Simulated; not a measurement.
# Nudged elastic band run: AlFGeH4O

Input:

```yaml
crystal:
  periodic: [false, false, false]
  atoms:
    - { symbol: F, position_ang: [-1.968814, 0.934975, -0.395064] }
    - { symbol: Ge, position_ang: [-0.378857, 1.398683, 0.202571] }
    - { symbol: O, position_ang: [0.662828, -0.017233, 0.016949] }
    - { symbol: Al, position_ang: [0.694561, -1.725931, -0.226254] }
    - { symbol: H, position_ang: [0.138852, 2.5275, -0.718452] }
    - { symbol: H, position_ang: [-0.54008, 1.74083, 1.703135] }
    - { symbol: H, position_ang: [-0.656491, -2.56989, -0.164671] }
    - { symbol: H, position_ang: [2.140202, -2.346034, -0.473915] }
basis:
  gaussian: { orbitals: def2-SVP }
hamiltonian:
  xc: pbe
  dispersion: d4
neb:
  order_check: false
  images: 9
  f_tol: 0.03
  max_iterations: 60
  final_atoms:
    - { symbol: F, position_ang: [-1.864845, 1.37551176, -0.12914876] }
    - { symbol: Ge, position_ang: [-0.13451273, 1.80470966, -0.30921014] }
    - { symbol: O, position_ang: [0.37190983, 0.35905527, 1.0616195] }
    - { symbol: Al, position_ang: [0.52126746, -0.96080906, -0.26184016] }
    - { symbol: H, position_ang: [0.2579956, 0.39579649, -1.38420559] }
    - { symbol: H, position_ang: [-0.3462432, 0.27557207, 1.7194856] }
    - { symbol: H, position_ang: [-0.75657246, -1.91476282, -0.2921314] }
    - { symbol: H, position_ang: [2.0432015, -1.39217336, -0.46027005] }
  initial_path:
    images:
      - { positions_ang: [[-1.968814, 0.934975, -0.395064], [-0.378857, 1.398683, 0.202571], [0.662828, -0.017233, 0.016949], [0.694561, -1.725931, -0.226254], [0.138852, 2.5275, -0.718452], [-0.54008, 1.74083, 1.703135], [-0.656491, -2.56989, -0.164671], [2.140202, -2.346034, -0.473915]] }
      - { positions_ang: [[-1.97039074, 0.93092086, -0.40372041], [-0.38829199, 1.39112488, 0.18985988], [0.56743203, -0.00948169, 0.23854969], [0.67187945, -1.65113765, -0.19015938], [0.21602904, 2.35201587, -0.78901615], [-0.45495835, 1.63910977, 1.63520067], [-0.65227805, -2.53641068, -0.19952087], [2.1027796, -2.17324136, -0.53689443]] }
      - { positions_ang: [[-1.97196748, 0.92686672, -0.41237681], [-0.39772698, 1.38356676, 0.17714877], [0.47203607, -0.00173038, 0.46015037], [0.64919791, -1.5763443, -0.15406477], [0.29320608, 2.17653174, -0.8595803], [-0.36983671, 1.53738954, 1.56726635], [-0.6480651, -2.50293136, -0.23437075], [2.06535721, -2.00044872, -0.59987386]] }
      - { positions_ang: [[-1.97354422, 0.92281258, -0.42103322], [-0.40716197, 1.37600864, 0.16443765], [0.3766401, 0.00602093, 0.68175106], [0.62651636, -1.50155096, -0.11797015], [0.37038312, 2.00104762, -0.93014446], [-0.28471506, 1.4356693, 1.49933202], [-0.64385215, -2.46945204, -0.26922062], [2.02793481, -1.82765608, -0.66285329]] }
      - { positions_ang: [[-1.97512095, 0.91875844, -0.42968962], [-0.41659696, 1.36845051, 0.15172654], [0.28124414, 0.01377224, 0.90335175], [0.60383481, -1.42675761, -0.08187554], [0.44756015, 1.82556349, -1.00070861], [-0.19959341, 1.33394907, 1.43139769], [-0.6396392, -2.43597272, -0.30407049], [1.99051242, -1.65486344, -0.72583272]] }
      - { positions_ang: [[-1.97669769, 0.9147043, -0.43834603], [-0.42603195, 1.36089239, 0.13901542], [0.18584817, 0.02152356, 1.12495244], [0.58115327, -1.35196426, -0.04578092], [0.52473719, 1.65007936, -1.07127276], [-0.11447176, 1.23222884, 1.36346337], [-0.63542625, -2.40249339, -0.33892036], [1.95309002, -1.4820708, -0.78881215]] }
      - { positions_ang: [[-1.95432715, 1.00686579, -0.37650658], [-0.36772811, 1.44965585, 0.04937031], [0.2230605, 0.0890299, 1.11228585], [0.56917611, -1.27373322, -0.08899277], [0.47138887, 1.39922279, -1.13385933], [-0.16082605, 1.04089749, 1.43466781], [-0.65965549, -2.30494728, -0.32956257], [1.97111232, -1.46409131, -0.72310373]] }
      - { positions_ang: [[-1.93195662, 1.09902728, -0.31466712], [-0.30942427, 1.5384193, -0.0402748], [0.26027284, 0.15653624, 1.09961926], [0.55719895, -1.19550218, -0.13220462], [0.41804056, 1.14836621, -1.19644589], [-0.20718034, 0.84956613, 1.50587226], [-0.68388473, -2.20740116, -0.32020478], [1.98913462, -1.44611182, -0.65739531]] }
      - { positions_ang: [[-1.90958608, 1.19118878, -0.25282767], [-0.25112042, 1.62718275, -0.12991992], [0.29748517, 0.22404258, 1.08695267], [0.54522178, -1.11727114, -0.17541646], [0.36469224, 0.89750964, -1.25903246], [-0.25353463, 0.65823478, 1.57707671], [-0.70811397, -2.10985505, -0.31084699], [2.00715691, -1.42813234, -0.59168689]] }
      - { positions_ang: [[-1.88721554, 1.28335027, -0.19098821], [-0.19281658, 1.7159462, -0.21956503], [0.3346975, 0.29154893, 1.07428608], [0.53324462, -1.0390401, -0.21862831], [0.31134392, 0.64665306, -1.32161902], [-0.29988891, 0.46690342, 1.64828116], [-0.73234322, -2.01230893, -0.30148919], [2.02517921, -1.41015285, -0.52597847]] }
      - { positions_ang: [[-1.864845, 1.37551176, -0.12914876], [-0.13451273, 1.80470966, -0.30921014], [0.37190983, 0.35905527, 1.0616195], [0.52126746, -0.96080906, -0.26184016], [0.2579956, 0.39579649, -1.38420559], [-0.3462432, 0.27557207, 1.7194856], [-0.75657246, -1.91476282, -0.2921314], [2.0432015, -1.39217336, -0.46027005]] }
```

Run as:

```bash
$ dft run input.yaml --threads 2 --pin off --max-ram 3072MiB --backend cpu --events-out ev --progress --plain --runs-dir out
```

Output, in part (warnings, iteration lines):

```
NEB end point (image 0): max|allowed force component| = 3.340e-3 eV/Å (the criterion of neb.relax_end_points is 1.000e-2)
NEB end point (image 10): max|allowed force component| = 5.013e-3 eV/Å (the criterion of neb.relax_end_points is 1.000e-2)
NEB iter   1: max|band force component| = 9.250e0 eV/Å  barrier→ = 4.4801 eV  barrier← = 4.4917 eV  Δτ_max = 0.1975 Å  (290 SCF iters)
NEB iter   2: max|band force component| = 3.710e0 eV/Å  barrier→ = 2.9537 eV  barrier← = 2.9653 eV  Δτ_max = 0.1980 Å  (300 SCF iters)
NEB iter   3: max|band force component| = 1.374e0 eV/Å  barrier→ = 2.4915 eV  barrier← = 2.5031 eV  Δτ_max = 0.1981 Å  (282 SCF iters)
NEB iter   4: max|band force component| = 5.769e-1 eV/Å  barrier→ = 2.2788 eV  barrier← = 2.2904 eV  Δτ_max = 0.1738 Å  (261 SCF iters)
NEB iter   5: max|band force component| = 6.738e-1 eV/Å  barrier→ = 2.1135 eV  barrier← = 2.1250 eV  Δτ_max = 0.0890 Å  (260 SCF iters)
NEB iter   6: max|band force component| = 2.041e0 eV/Å  barrier→ = 2.0736 eV  barrier← = 2.0852 eV  CI = image 5  Δτ_max = 0.0890 Å  (254 SCF iters)
NEB iter   7: max|band force component| = 1.438e0 eV/Å  barrier→ = 2.2794 eV  barrier← = 2.2910 eV  CI = image 5  Δτ_max = 0.1751 Å  (252 SCF iters)
NEB iter   8: max|band force component| = 5.127e-1 eV/Å  barrier→ = 2.4298 eV  barrier← = 2.4414 eV  CI = image 5  Δτ_max = 0.1961 Å  (268 SCF iters)
NEB iter   9: max|band force component| = 3.900e-1 eV/Å  barrier→ = 2.4093 eV  barrier← = 2.4208 eV  CI = image 5  Δτ_max = 0.2000 Å  (268 SCF iters)
NEB iter  10: max|band force component| = 6.190e-1 eV/Å  barrier→ = 2.3784 eV  barrier← = 2.3899 eV  CI = image 5  Δτ_max = 0.1019 Å  (292 SCF iters)
NEB iter  11: max|band force component| = 4.160e-1 eV/Å  barrier→ = 2.3598 eV  barrier← = 2.3714 eV  CI = image 5  Δτ_max = 0.1008 Å  (254 SCF iters)
NEB iter  12: max|band force component| = 3.203e-1 eV/Å  barrier→ = 2.3441 eV  barrier← = 2.3557 eV  CI = image 5  Δτ_max = 0.1005 Å  (256 SCF iters)
NEB iter  13: max|band force component| = 1.701e-1 eV/Å  barrier→ = 2.3342 eV  barrier← = 2.3458 eV  CI = image 5  Δτ_max = 0.1000 Å  (253 SCF iters)
NEB iter  14: max|band force component| = 2.785e-1 eV/Å  barrier→ = 2.3283 eV  barrier← = 2.3399 eV  CI = image 5  Δτ_max = 0.1004 Å  (253 SCF iters)
NEB iter  15: max|band force component| = 3.289e-1 eV/Å  barrier→ = 2.3244 eV  barrier← = 2.3360 eV  CI = image 5  Δτ_max = 0.1668 Å  (254 SCF iters)
NEB iter  16: max|band force component| = 1.546e-1 eV/Å  barrier→ = 2.3220 eV  barrier← = 2.3336 eV  CI = image 5  Δτ_max = 0.1981 Å  (256 SCF iters)
NEB iter  17: max|band force component| = 6.891e-1 eV/Å  barrier→ = 2.3209 eV  barrier← = 2.3324 eV  CI = image 5  Δτ_max = 0.1000 Å  (257 SCF iters)
NEB iter  18: max|band force component| = 2.476e-1 eV/Å  barrier→ = 2.3185 eV  barrier← = 2.3301 eV  CI = image 5  Δτ_max = 0.1704 Å  (252 SCF iters)
NEB iter  19: max|band force component| = 1.203e-1 eV/Å  barrier→ = 2.3162 eV  barrier← = 2.3277 eV  CI = image 5  Δτ_max = 0.0600 Å  (263 SCF iters)
NEB iter  20: max|band force component| = 1.115e-1 eV/Å  barrier→ = 2.3143 eV  barrier← = 2.3259 eV  CI = image 5  Δτ_max = 0.0822 Å  (260 SCF iters)
NEB iter  21: max|band force component| = 7.290e-2 eV/Å  barrier→ = 2.3118 eV  barrier← = 2.3234 eV  CI = image 5  Δτ_max = 0.0651 Å  (258 SCF iters)
NEB iter  22: max|band force component| = 5.504e-2 eV/Å  barrier→ = 2.3083 eV  barrier← = 2.3199 eV  CI = image 5  Δτ_max = 0.1006 Å  (257 SCF iters)
NEB iter  23: max|band force component| = 1.015e-1 eV/Å  barrier→ = 2.3026 eV  barrier← = 2.3142 eV  CI = image 5  Δτ_max = 0.0500 Å  (254 SCF iters)
NEB iter  24: max|band force component| = 9.619e-2 eV/Å  barrier→ = 2.2993 eV  barrier← = 2.3109 eV  CI = image 5  Δτ_max = 0.0250 Å  (259 SCF iters)
NEB iter  25: max|band force component| = 7.672e-2 eV/Å  barrier→ = 2.2976 eV  barrier← = 2.3091 eV  CI = image 5  Δτ_max = 0.0125 Å  (260 SCF iters)
NEB iter  26: max|band force component| = 6.104e-2 eV/Å  barrier→ = 2.2967 eV  barrier← = 2.3082 eV  CI = image 5  Δτ_max = 0.0250 Å  (265 SCF iters)
NEB iter  27: max|band force component| = 8.711e-2 eV/Å  barrier→ = 2.2949 eV  barrier← = 2.3064 eV  CI = image 5  Δτ_max = 0.0250 Å  (257 SCF iters)
NEB iter  28: max|band force component| = 6.513e-2 eV/Å  barrier→ = 2.2930 eV  barrier← = 2.3045 eV  CI = image 5  Δτ_max = 0.0500 Å  (258 SCF iters)
NEB iter  29: max|band force component| = 5.671e-2 eV/Å  barrier→ = 2.2892 eV  barrier← = 2.3007 eV  CI = image 5  Δτ_max = 0.0500 Å  (258 SCF iters)
NEB iter  30: max|band force component| = 5.841e-2 eV/Å  barrier→ = 2.2852 eV  barrier← = 2.2968 eV  CI = image 5  Δτ_max = 0.0250 Å  (257 SCF iters)
NEB iter  31: max|band force component| = 5.857e-2 eV/Å  barrier→ = 2.2833 eV  barrier← = 2.2949 eV  CI = image 5  Δτ_max = 0.0250 Å  (259 SCF iters)
NEB iter  32: max|band force component| = 5.900e-2 eV/Å  barrier→ = 2.2813 eV  barrier← = 2.2929 eV  CI = image 5  Δτ_max = 0.0251 Å  (260 SCF iters)
NEB iter  33: max|band force component| = 9.732e-2 eV/Å  barrier→ = 2.2795 eV  barrier← = 2.2910 eV  CI = image 5  Δτ_max = 0.0125 Å  (263 SCF iters)
NEB iter  34: max|band force component| = 6.036e-2 eV/Å  barrier→ = 2.2784 eV  barrier← = 2.2900 eV  CI = image 5  Δτ_max = 0.0250 Å  (267 SCF iters)
NEB iter  35: max|band force component| = 6.184e-2 eV/Å  barrier→ = 2.2765 eV  barrier← = 2.2881 eV  CI = image 5  Δτ_max = 0.0250 Å  (262 SCF iters)
NEB iter  36: max|band force component| = 6.167e-2 eV/Å  barrier→ = 2.2745 eV  barrier← = 2.2861 eV  CI = image 5  Δτ_max = 0.0500 Å  (261 SCF iters)
NEB iter  37: max|band force component| = 1.329e-1 eV/Å  barrier→ = 2.2705 eV  barrier← = 2.2821 eV  CI = image 5  Δτ_max = 0.0250 Å  (256 SCF iters)
NEB iter  38: max|band force component| = 1.717e-1 eV/Å  barrier→ = 2.2685 eV  barrier← = 2.2801 eV  CI = image 5  Δτ_max = 0.0500 Å  (257 SCF iters)
NEB iter  39: max|band force component| = 2.428e-1 eV/Å  barrier→ = 2.2645 eV  barrier← = 2.2761 eV  CI = image 5  Δτ_max = 0.1001 Å  (255 SCF iters)
NEB iter  40: max|band force component| = 5.056e-1 eV/Å  barrier→ = 2.2569 eV  barrier← = 2.2684 eV  CI = image 5  Δτ_max = 0.1002 Å  (252 SCF iters)
NEB iter  41: max|band force component| = 5.259e-1 eV/Å  barrier→ = 2.2498 eV  barrier← = 2.2613 eV  CI = image 5  Δτ_max = 0.1010 Å  (252 SCF iters)
NEB iter  42: max|band force component| = 8.655e-1 eV/Å  barrier→ = 2.2432 eV  barrier← = 2.2547 eV  CI = image 5  Δτ_max = 0.1007 Å  (254 SCF iters)
NEB iter  43: max|band force component| = 1.192e0 eV/Å  barrier→ = 2.2377 eV  barrier← = 2.2493 eV  CI = image 5  Δτ_max = 0.1802 Å  (251 SCF iters)
NEB iter  44: max|band force component| = 1.321e0 eV/Å  barrier→ = 2.2331 eV  barrier← = 2.2447 eV  CI = image 5  Δτ_max = 0.1991 Å  (262 SCF iters)
NEB iter  45: max|band force component| = 1.311e0 eV/Å  barrier→ = 2.2292 eV  barrier← = 2.2408 eV  CI = image 5  Δτ_max = 0.2000 Å  (261 SCF iters)
NEB iter  46: max|band force component| = 1.980e0 eV/Å  barrier→ = 2.2258 eV  barrier← = 2.2373 eV  CI = image 5  Δτ_max = 0.1986 Å  (261 SCF iters)
NEB iter  47: max|band force component| = 2.267e0 eV/Å  barrier→ = 2.2240 eV  barrier← = 2.2355 eV  CI = image 5  Δτ_max = 0.1997 Å  (259 SCF iters)
NEB iter  48: max|band force component| = 2.032e0 eV/Å  barrier→ = 2.2223 eV  barrier← = 2.2339 eV  CI = image 5  Δτ_max = 0.2000 Å  (254 SCF iters)
NEB iter  49: max|band force component| = 1.310e0 eV/Å  barrier→ = 2.2206 eV  barrier← = 2.2322 eV  CI = image 5  Δτ_max = 0.2000 Å  (270 SCF iters)
NEB iter  50: max|band force component| = 9.922e-1 eV/Å  barrier→ = 2.2187 eV  barrier← = 2.2303 eV  CI = image 5  Δτ_max = 0.2000 Å  (279 SCF iters)
NEB iter  51: max|band force component| = 1.085e0 eV/Å  barrier→ = 2.2169 eV  barrier← = 2.2284 eV  CI = image 5  Δτ_max = 0.1000 Å  (277 SCF iters)
NEB iter  52: max|band force component| = 1.195e0 eV/Å  barrier→ = 2.2149 eV  barrier← = 2.2265 eV  CI = image 5  Δτ_max = 0.1016 Å  (256 SCF iters)
NEB iter  53: max|band force component| = 9.710e-1 eV/Å  barrier→ = 2.2131 eV  barrier← = 2.2246 eV  CI = image 5  Δτ_max = 0.1006 Å  (254 SCF iters)
NEB iter  54: max|band force component| = 4.881e-1 eV/Å  barrier→ = 2.2114 eV  barrier← = 2.2230 eV  CI = image 5  Δτ_max = 0.1016 Å  (255 SCF iters)
NEB iter  55: max|band force component| = 5.868e-1 eV/Å  barrier→ = 2.2102 eV  barrier← = 2.2218 eV  CI = image 5  Δτ_max = 0.0506 Å  (257 SCF iters)
NEB iter  56: max|band force component| = 2.194e-1 eV/Å  barrier→ = 2.2093 eV  barrier← = 2.2209 eV  CI = image 5  Δτ_max = 0.1012 Å  (258 SCF iters)
NEB iter  57: max|band force component| = 1.248e-1 eV/Å  barrier→ = 2.2086 eV  barrier← = 2.2201 eV  CI = image 5  Δτ_max = 0.1027 Å  (257 SCF iters)
NEB iter  58: max|band force component| = 3.842e-1 eV/Å  barrier→ = 2.2077 eV  barrier← = 2.2193 eV  CI = image 5  Δτ_max = 0.0502 Å  (257 SCF iters)
NEB iter  59: max|band force component| = 1.102e-1 eV/Å  barrier→ = 2.2066 eV  barrier← = 2.2182 eV  CI = image 5  Δτ_max = 0.1000 Å  (260 SCF iters)
NEB iter  60: max|band force component| = 7.084e-2 eV/Å  barrier→ = 2.2057 eV  barrier← = 2.2173 eV  CI = image 5  Δτ_max = 0.0519 Å  (253 SCF iters)
Error: NEB band did not converge after 60 iterations: max|band force component| = 7.08e-2 eV/Å (threshold 3.0e-2); raise `neb.max_iterations` in a new run, which can start from the last band evaluated (`neb.initial_path`, with `crystal.atoms` and `neb.final_atoms` set to its first and last images), …
```

It did not converge within its limit. The band didn't meet its force threshold, so its energies are provisional: the largest band force was still 0.07 eV/Å, and over the last iterations the top stayed at 2.21 eV. Inner images lie below an end point, which means an intermediate or an end that isn't the lowest structure nearby. The orbitals stay closed-shell, which can raise the energy where a bond breaks towards radicals; this wasn't checked here.

Final band (atoms are numbered from 1 in the order of the input):

| image | path coordinate (Å) | energy (kJ/mol) | Ge2–H6 (Å) | O3–H6 (Å) |
| --- | --- | --- | --- | --- |
| 0 | 0.00 | 0.0 | 1.55 | 2.72 |
| 1 | 0.95 | 0.0 | 1.55 | 2.70 |
| 2 | 1.89 | 2.3 | 1.55 | 2.70 |
| 3 | 2.84 | 1.5 | 1.55 | 2.70 |
| 4 | 3.78 | 26.9 | 1.53 | 2.39 |
| 5 | 4.72 | 212.8 | 1.64 | 1.41 |
| 6 | 6.20 | -4.4 | 2.31 | 0.98 |
| 7 | 7.69 | -0.3 | 2.63 | 0.97 |
| 8 | 9.17 | 47.0 | 2.58 | 0.98 |
| 9 | 10.65 | 7.7 | 2.59 | 0.98 |
| 10 | 12.13 | -1.1 | 2.55 | 0.98 |

The run took 9.2 min on 2 threads of AMD EPYC 9R14 (Zen 4) (shared host), peak memory 0.16 GiB.
